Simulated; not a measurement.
Reaction (ligand exchange at the Si–C bond): `F[SiH](F)/C=C\[SiH3]` + `O[SiH2]F` → `F[SiH2]O[SiH](F)F` + `C=C[SiH3]`

Gas-phase electronic energies from the program, PBE0-D4/def2-TZVP geometries. CCSD(T)/CBS adds triple-zeta CCSD(T) − MP2 to the extrapolated MP2 energy (def2 sets, frozen cores). Functionals use def2-TZVPP. B3LYP here is the variant with VWN-RPA as its local correlation; programs differ in this. One conformer a species, not always the lowest.

```json
{"level": "PBE-D4", "ΔE (kcal/mol)": "-28.4", "difference from CCSD(T)/CBS": "4.7"}
{"level": "B3LYP-D4", "ΔE (kcal/mol)": "-32.6", "difference from CCSD(T)/CBS": "0.5"}
{"level": "ωB97X-V", "ΔE (kcal/mol)": "-32.2", "difference from CCSD(T)/CBS": "0.9"}
{"level": "ωB97M-V", "ΔE (kcal/mol)": "-32.2", "difference from CCSD(T)/CBS": "0.9"}
{"level": "B2PLYP", "ΔE (kcal/mol)": "-33.9", "difference from CCSD(T)/CBS": "-0.8"}
{"level": "PBE", "ΔE (kcal/mol)": "-29.1", "difference from CCSD(T)/CBS": "4.0"}
{"level": "r2SCAN", "ΔE (kcal/mol)": "-32.4", "difference from CCSD(T)/CBS": "0.7"}
{"level": "HF/def2-TZVPP", "ΔE (kcal/mol)": "-39.5", "difference from CCSD(T)/CBS": "-6.4"}
{"level": "SCS-MP2/def2-TZVPP", "ΔE (kcal/mol)": "-34.2", "difference from CCSD(T)/CBS": "-1.1"}
{"level": "CCSD/def2-TZVPP", "ΔE (kcal/mol)": "-34.3", "difference from CCSD(T)/CBS": "-1.2"}
{"level": "CCSD(T)/def2-TZVPP", "ΔE (kcal/mol)": "-33.2", "difference from CCSD(T)/CBS": "-0.1"}
{"level": "HF/def2-QZVPP", "ΔE (kcal/mol)": "-40.3", "difference from CCSD(T)/CBS": "-7.2"}
{"level": "MP2/def2-QZVPP", "ΔE (kcal/mol)": "-33.5", "difference from CCSD(T)/CBS": "-0.4"}
{"level": "SCS-MP2/def2-QZVPP", "ΔE (kcal/mol)": "-34.4", "difference from CCSD(T)/CBS": "-1.3"}
{"level": "HF/CBS(def2)", "ΔE (kcal/mol)": "-40.4", "difference from CCSD(T)/CBS": "-7.3"}
{"level": "MP2/CBS(def2)", "ΔE (kcal/mol)": "-33.2", "difference from CCSD(T)/CBS": "-0.1"}
{"level": "CCSD(T)/CBS", "ΔE (kcal/mol)": "-33.1", "difference from CCSD(T)/CBS": "0"}
```

Largest T1 diagnostic among the species: 0.012.

From PBE to PBE0 (25 % exact exchange), in def2-TZVPP and without D4, ΔE moves by −2.0 kcal/mol. The D4 term adds +1.1 kcal/mol with B3LYP and +0.6 kcal/mol with PBE0; it sums over pairs of atoms, weighted by their polarisabilities, and B3LYP, whose exchange is more repulsive, gets the larger term. In def2-TZVPP, CCSD(T) changes the Hartree–Fock value by +6.3 kcal/mol (the triples alone add +1.1 kcal/mol) and MP2 changes it by +6.2 kcal/mol.

CCSD(T)/CBS has its own doubt, a few kJ/mol and more with outer-core shells, so smaller differences from it don't rank the levels.

Wall-clock times of runs on species here (6 to 12 atoms): PBE0-D4/def2-TZVPP single point (4 runs), 1.4 to 3.4 s each on 2 to 4 threads, plus one NVIDIA H100 GPU for one of the runs; B97M-V/def2-TZVPP single point (3 runs), 4.7 to 9 s each on 2 to 4 threads; MP2/def2-QZVPP single point (4 runs), 3.5 to 20 s each on 2 to 4 threads, plus one NVIDIA H100 GPU for one of the runs; PBE0-D4/def2-TZVP vibrational analysis (3 runs), 38 s to 2.3 min each on 2 to 4 threads. They ran on AMD EPYC 7R13 or Arm Neoverse V1 (where recorded). Some hosts and some GPUs were shared, and the program was a development build.
